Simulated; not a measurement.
Reactions of C2H11NSi2, SMILES `CC[SiH](N)[SiH3]`.

Calculated with an electronic-structure code (gas phase, PBE0-D4/def2-TZVP geometries, no zero-point term in ΔE). CCSD(T)/CBS is the MP2 limit (def2-TZVPP, def2-QZVPP) plus CCSD(T) − MP2 in def2-TZVPP, frozen cores. This one scheme is used for every species. DFT in def2-TZVPP. B3LYP here is the variant with VWN-RPA as its local correlation; programs differ in this. Elements past krypton have def2 core potentials. For Br, Cd, Ge, Hf, Se, Sn outer-core shells are correlated without core-valence functions, which leaves a few kJ/mol of doubt a bond. Scalar relativity is left out up to krypton. Each species was taken in one conformer, which may not be the lowest. Close contacts that the SMILES don't draw, and that count in the energies: H···Hf 2.67 Å in `CC[Se][Hf]([Cl])([Cl])[Cl]`.

| reaction | HF/CBS(def2) (eV) | B3LYP-D4 (eV) |
| --- | --- | --- |
| `CC[SiH](N)[SiH3]` + `[AlH2][SeH]` → `[AlH2][Se][SiH3]` + `CC[SiH2]N` | -0.82 | -0.64 |
| `CC[SiH](N)[SiH3]` + `B1CN1` → `[SiH3]N1BC1` + `CC[SiH2]N` | -1.05 | -0.75 |
| `CC[SiH](N)[SiH3]` + CH₃SH → `CCSC` + `N[SiH2][SiH3]` | 0.32 | 0.36 |
| `CC[SiH](N)[SiH3]` + `[Cl][Hf]([Cl])([Cl])[SeH]` → `CC[Se][Hf]([Cl])([Cl])[Cl]` + `N[SiH2][SiH3]` | 0.46 | 0.36 |
| `CC[SiH](N)[SiH3]` + `[NH2][AlH][AlH2]` → `N[SiH](N)[SiH3]` + `C[CH2][AlH][AlH2]` | 0.46 | 0.51 |
| `CC[SiH](N)[SiH3]` + `CC(C)S` → `CC(C)S[SiH3]` + `CC[SiH2]N` | -0.68 | -0.57 |
| `CC[SiH](N)[SiH3]` + `[OH][Cd][Br]` → `[SiH3][O][Cd][Br]` + `CC[SiH2]N` | -1.54 | -1.09 |
| `CC[SiH](N)[SiH3]` + `B[O][GeH3]` → `BO[SiH](N)[SiH3]` + `C[CH2][GeH3]` | -0.69 | -0.68 |
| `CC[SiH](N)[SiH3]` + `F[SiH2][SnH3]` → `N[SiH]([SiH3])[SnH3]` + `CC[SiH2]F` | -0.16 | -0.17 |
| `CC[SiH](N)[SiH3]` + `BO` → `BO[SiH](N)[SiH3]` + ethane | -1.35 | -1.16 |

Give the CCSD(T)/CBS values in the same order. (Best estimate.)

The calculation gave: -0.71, -0.77, 0.36, 0.32, 0.53, -0.61, -1.13, -0.72, -0.18, -1.13 eV.

Largest T1 diagnostic: 0.014, for `BO`.

Wall-clock times of runs on species here (4 to 16 atoms): PBE0-D4/def2-TZVPP single point (26 runs), 0.35 to 8 s each on 2 to 4 threads, plus one NVIDIA H100 GPU for 3 of the runs; PBE0-D4/def2-TZVP vibrational analysis (23 runs), 7.5 s to 4.2 min each on 2 to 4 threads, plus one NVIDIA H100 GPU for 3 of the runs. They ran on various AMD EPYC, Arm Neoverse and Intel Xeon processors (where recorded). Some hosts and some GPUs were shared, and the program was a development build.
